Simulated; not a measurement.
Ar+, configuration [Ne] 3s2 3p5 (the NIST ground configuration). Method: scalar-relativistic Kohn-Sham, r2SCAN, spin-polarised, spherical densities, finite nucleus; open shells are filled with parallel spins first; meta-GGA in the generalised Kohn-Sham scheme; Fermi nuclear charge, rms radius 3.4274 fm; computed with a radial shooting solver on a logarithmic mesh with Libxc functionals.

Local quantities along the radius. ELF = 1/(1 + alpha^2) is the electron localisation function; alpha = (tau - tau_W)/tau_unif compares the Pauli kinetic energy density with that of the uniform gas (summed over spins); 4 pi r^2 rho is in e/bohr; s = |grad rho|/(2 (3 pi^2)^(1/3) rho^(4/3)) is the reduced gradient; -r V(r) is the screened charge that the Kohn-Sham potential of spin up presents (atomic units). tau is taken from the large components.

| r (bohr) | ELF | alpha | 4 pi r^2 rho | s | -r V(r) |
|---|---|---|---|---|---|
| 0.005095 | 1.000 | 0.01270 | 1.093 | 0.4254 | 17.77 |
| 0.005745 | 1.000 | 0.01305 | 1.354 | 0.4248 | 17.73 |
| 0.006477 | 1.000 | 0.01347 | 1.673 | 0.4250 | 17.69 |
| 0.007303 | 1.000 | 0.01398 | 2.060 | 0.4261 | 17.65 |
| 0.008234 | 1.000 | 0.01459 | 2.528 | 0.4280 | 17.60 |
| 0.009284 | 1.000 | 0.01533 | 3.088 | 0.4309 | 17.55 |
| 0.01047 | 1.000 | 0.01621 | 3.754 | 0.4348 | 17.48 |
| 0.0118 | 1.000 | 0.01729 | 4.540 | 0.4397 | 17.41 |
| 0.01331 | 1.000 | 0.01859 | 5.456 | 0.4457 | 17.33 |
| 0.015 | 1.000 | 0.02020 | 6.513 | 0.4531 | 17.24 |
| 0.01692 | 1.000 | 0.02219 | 7.715 | 0.4618 | 17.14 |
| 0.01907 | 0.999 | 0.02468 | 9.060 | 0.4722 | 17.03 |
| 0.0215 | 0.999 | 0.02783 | 10.54 | 0.4844 | 16.90 |
| 0.02425 | 0.999 | 0.03188 | 12.12 | 0.4987 | 16.76 |
| 0.02734 | 0.999 | 0.03718 | 13.77 | 0.5155 | 16.60 |
| 0.03082 | 0.998 | 0.04422 | 15.43 | 0.5350 | 16.43 |
| 0.03475 | 0.997 | 0.05376 | 17.04 | 0.5577 | 16.23 |
| 0.03918 | 0.996 | 0.06697 | 18.48 | 0.5840 | 16.02 |
| 0.04418 | 0.993 | 0.08570 | 19.68 | 0.6144 | 15.79 |
| 0.04981 | 0.987 | 0.1129 | 20.53 | 0.6492 | 15.54 |
| 0.05616 | 0.977 | 0.1534 | 20.93 | 0.6883 | 15.27 |
| 0.06332 | 0.956 | 0.2149 | 20.85 | 0.7310 | 14.98 |
| 0.0714 | 0.912 | 0.3099 | 20.27 | 0.7751 | 14.67 |
| 0.0805 | 0.827 | 0.4568 | 19.26 | 0.8153 | 14.31 |
| 0.09076 | 0.684 | 0.6790 | 17.97 | 0.8419 | 13.87 |
| 0.1023 | 0.504 | 0.9923 | 16.60 | 0.8396 | 13.36 |
| 0.1154 | 0.348 | 1.369 | 15.41 | 0.7895 | 12.89 |
| 0.1301 | 0.260 | 1.687 | 14.66 | 0.6830 | 12.47 |
| 0.1467 | 0.241 | 1.774 | 14.56 | 0.5393 | 12.03 |
| 0.1654 | 0.286 | 1.579 | 15.19 | 0.4047 | 11.54 |
| 0.1865 | 0.396 | 1.234 | 16.46 | 0.3178 | 11.03 |
| 0.2102 | 0.547 | 0.9095 | 18.12 | 0.2907 | 10.56 |
| 0.237 | 0.686 | 0.6763 | 19.75 | 0.3109 | 10.03 |
| 0.2673 | 0.781 | 0.5296 | 20.88 | 0.3615 | 9.456 |
| 0.3013 | 0.834 | 0.4460 | 21.10 | 0.4322 | 8.873 |
| 0.3398 | 0.857 | 0.4080 | 20.18 | 0.5202 | 8.316 |
| 0.3831 | 0.855 | 0.4111 | 18.10 | 0.6274 | 7.774 |
| 0.4319 | 0.820 | 0.4688 | 15.16 | 0.7570 | 7.242 |
| 0.487 | 0.715 | 0.6312 | 11.85 | 0.9066 | 6.680 |
| 0.5491 | 0.484 | 1.032 | 8.732 | 1.050 | 5.908 |
| 0.6191 | 0.218 | 1.896 | 6.303 | 1.097 | 5.452 |
| 0.698 | 0.103 | 2.945 | 4.848 | 0.9078 | 5.004 |
| 0.787 | 0.110 | 2.845 | 4.358 | 0.5372 | 4.742 |
| 0.8874 | 0.258 | 1.697 | 4.567 | 0.2864 | 4.290 |
| 1 | 0.564 | 0.8794 | 5.070 | 0.2563 | 3.994 |
| 1.128 | 0.778 | 0.5345 | 5.454 | 0.3413 | 3.623 |
| 1.272 | 0.856 | 0.4097 | 5.455 | 0.4622 | 3.229 |
| 1.434 | 0.875 | 0.3775 | 5.007 | 0.6018 | 2.917 |
| 1.617 | 0.866 | 0.3939 | 4.197 | 0.7651 | 2.633 |
| 1.823 | 0.832 | 0.4489 | 3.206 | 0.9665 | 2.391 |
| 2.055 | 0.768 | 0.5499 | 2.228 | 1.230 | 2.188 |
| 2.318 | 0.658 | 0.7209 | 1.403 | 1.593 | 1.995 |
| 2.613 | 0.493 | 1.013 | 0.7957 | 2.116 | 1.720 |
| 2.946 | 0.298 | 1.536 | 0.4030 | 2.898 | 1.281 |
| 3.322 | 0.136 | 2.523 | 0.1806 | 4.111 | 1.150 |
| 3.745 | 0.047 | 4.495 | 0.07090 | 6.063 | 1.146 |
| 4.223 | 0.013 | 8.713 | 0.02411 | 9.358 | 1.163 |
| 4.761 | 0.003 | 18.59 | 0.006993 | 15.21 | 1.125 |
| 5.368 | 0.001 | 44.26 | 0.001701 | 26.20 | 1.079 |

On this mesh the ELF has minima near r = 0.15, 0.70 bohr, which separate the shells, and maxima near 0.34 (0.86), 1.4 (0.88).

Time and hardware: the run behind this took 0.18 s on one thread (processor not recorded).
